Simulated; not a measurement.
Species: the gadolinium ion Gd4+. Configuration: [Xe] 4f6. Method: scalar-relativistic Kohn-Sham, LDA (Slater exchange, VWN5 correlation), spin-polarised, spherical densities, finite nucleus; open shells are filled with parallel spins first (spin-orbit coupling, left out, can overturn this in heavy ions); Fermi nuclear charge, rms radius 5.1569 fm; computed with a radial shooting solver on a logarithmic mesh with Libxc functionals.

Unscreened Slater integrals over Kohn-Sham orbitals (eV). They are taken over the spin-up orbitals.

| integral | value |
|---|---|
| F0(4f,4f) | 31.643 |
| F2(4f,4f) | 15.164 |
| F4(4f,4f) | 9.5371 |
| F6(4f,4f) | 6.8675 |
| F0(4f,5p) | 20.091 |
| F2(4f,5p) | 6.9924 |
| G2(4f,5p) | 3.4312 |
| G4(4f,5p) | 2.7177 |
| F0(4f,5s) | 22.215 |
| G3(4f,5s) | 4.0235 |
| F0(4f,4d) | 34.682 |
| F2(4f,4d) | 16.741 |
| F4(4f,4d) | 10.712 |
| G1(4f,4d) | 19.686 |
| G3(4f,4d) | 12.405 |
| G5(4f,4d) | 8.7823 |
| F0(5p,5p) | 16.743 |
| F2(5p,5p) | 9.0737 |
| F0(5p,5s) | 17.748 |
| G1(5p,5s) | 11.961 |
| F0(5p,4d) | 20.846 |
| F2(5p,4d) | 6.0381 |
| G1(5p,4d) | 1.6948 |
| G3(5p,4d) | 1.6640 |
| F0(5s,5s) | 19.025 |
| F0(5s,4d) | 23.228 |
| G2(5s,4d) | 2.5025 |
| F0(4d,4d) | 38.744 |
| F2(4d,4d) | 19.694 |
| F4(4d,4d) | 13.183 |

Derived for the open shells (J is the average intra-shell exchange parameter used in DFT+U). 4f: F4/F2 = 0.629, F6/F2 = 0.453, J = (286 F2 + 195 F4 + 250 F6)/6435 = 1.230 eV.

The calculation behind this took 0.31 s (wall time) on one thread (processor not recorded).
